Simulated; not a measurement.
A set of 12 reactions (ligand exchange), with CCSD(T)/CBS values in kJ/mol:

| reaction | ΔE |
| --- | --- |
| `[SiH3][SiH2][SiH2][GeH3]` + H₂Te → `[GeH3][TeH]` + `[SiH3][SiH2][SiH3]` | -39.8 |
| `C[Si](F)(S)S` + H–F → `F[Si](F)(S)S` + CH₄ | -137.3 |
| `[F][W]([F])(=[S])([Cl])[Cl]` + H–F → `[F][W]([F])([F])(=[S])[Cl]` + HCl | -10.2 |
| `N[SiH](O)[Si](N)(O)O` + H–F → `N[SiH](O)F` + `N[SiH](O)O` | -175.3 |
| `C[O][SnH]([F])[O][SiH3]` + HCl → `C[O][SnH]([F])[Cl]` + `O[SiH3]` | -42.8 |
| `O[SiH](F)F` + `N[Si](O)(F)F` → `O[SiH](F)N[Si](O)(F)F` + H–F | 76.6 |
| `C[CH2][Zn][Cl]` + H–F → `C[CH2][Zn][F]` + HCl | 61.2 |
| `F[CH2][SnH2][SH]` + HCl → `[SH][SnH2][Cl]` + `CF` | -128.0 |
| `C[Si](F)(S)S` + H₂S → `F[Si](S)(S)S` + CH₄ | -56.8 |
| `CO[SiH2]B(O)F` + `S[SiH2]Cl` → `CO[SiH2]S[SiH2]Cl` + `OBF` | -96.3 |
| `CO[SiH2][SeH]` + HCl → `Cl[SiH2][SeH]` + CH₃OH | 1.2 |
| `[NH2][Nb]([F])(=[S])[Cl]` + HCl → `[NH2][Nb](=[S])([Cl])[Cl]` + H–F | -7.0 |

Gas-phase electronic energies from the program, PBE0-D4/def2-TZVP geometries. CBS: MP2 limit from def2 TZ/QZ plus the TZ coupled-cluster correction, frozen cores. This one scheme is used for every species. Functionals use def2-TZVPP. B3LYP here is the variant with VWN-RPA as its local correlation; programs differ in this. Elements past krypton have def2 core potentials. For Ge, Nb, Se, Sn, Te, W outer-core shells are correlated without core-valence functions, which leaves a few kJ/mol of doubt a bond. Scalar relativity is left out up to krypton. Each species was taken in one conformer, which may not be the lowest.

(1) Give the mean, mean absolute and largest difference (level minus CCSD(T)/CBS, kJ/mol) for: PBE-D4, r2SCAN-D4, PBE0-D4, B3LYP-D4, ωB97M-V, PBE, r2SCAN, B3LYP, CCSD/def2-TZVPP, CCSD(T)/def2-TZVPP, HF/def2-QZVPP, MP2/def2-QZVPP, SCS-MP2/def2-QZVPP, MP2/CBS(def2). (Best estimate.)

The largest T1 diagnostic in the set is 0.023, for `[NH2][Nb]([F])(=[S])[Cl]` (customary mark 0.02).

CCSD(T)/CBS is a level of theory with its own doubt, and the functionals carry their triple-zeta basis error, so these figures describe this set and don't rank the functionals.

Answers

(1) The calculation gave: 
```tsv
level	mean	mean absolute	largest
PBE-D4	2.2	9.1	27.1
r2SCAN-D4	-1.9	6.0	14.8
PBE0-D4	0.8	5.6	17.2
B3LYP-D4	-1.2	4.7	12.5
ωB97M-V	-1.3	4.5	15.2
PBE	1.5	9.6	19.5
r2SCAN	-2.2	7.1	15.8
B3LYP	-2.2	10.7	19.2
CCSD/def2-TZVPP	0.6	5.0	-10.9
CCSD(T)/def2-TZVPP	1.3	3.5	-6.1
HF/def2-QZVPP	-7.7	17.0	-44.7
MP2/def2-QZVPP	-2.4	5.7	18.4
SCS-MP2/def2-QZVPP	-2.8	4.9	-12.2
MP2/CBS(def2)	-2.7	7.1	21.2
```

Wall times of runs on species here (2 to 15 atoms): PBE-D4/def2-TZVPP single point (36 runs), 0.2 to 19 s each on 2 to 8 threads, plus one NVIDIA H100 GPU for 4 of the runs; r2SCAN-D4/def2-TZVPP single point (36 runs), 0.45 to 29 s each on 2 to 8 threads, plus one NVIDIA H100 GPU for 4 of the runs; MP2/def2-QZVPP single point (24 runs), 4.1 to 72 s each on 2 to 8 threads, plus one NVIDIA H100 GPU for 4 of the runs; PBE0-D4/def2-TZVP vibrational analysis (30 runs), 1.2 s to 5.4 min each on 2 to 8 threads. They ran on various AMD EPYC, Arm Neoverse and Intel Xeon processors (where recorded). Some hosts and some GPUs were shared with other jobs. The program was a development build.
